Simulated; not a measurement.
The numbers below are computed, except where a source is named.
Li2+, 1 electrons, occupied as 1s0.75 2s0.25 (fractional occupations, a model configuration).

Level of theory: Dirac Kohn-Sham, PBE, spin-unpolarised, spherical densities, point nucleus (a radial shooting solver on a logarithmic mesh with Libxc functionals).

Energy parts (Ry):
part                     energy
total                  -7.18818
kinetic                 7.16736
electron-nucleus      -14.47373
Hartree                 1.28746
exchange-correlation   -1.16926

Orbitals (lengths in bohr, moments of r in powers of bohr; r(max) is where P^2 peaks):
orbital  occ.  eigenvalue (Ry)  r(max)  small-component weight
1s1/2    0.75         -7.75200  0.3312                1.19e-04
2s1/2    0.25         -1.58168   1.898                2.36e-05

The highest occupied level is 2s1/2 at -21.520 eV. Summed over all electrons, <r^2> = 1.682 bohr^2, which gives a Langevin (diamagnetic) susceptibility term of -1.33 x 10^-6 cm^3/mol. The density falls to 0.001 e/bohr^3 at r = 2.64 bohr.

Run time: the calculation behind this needed 0.03 s (wall time) on one thread (processor not recorded).
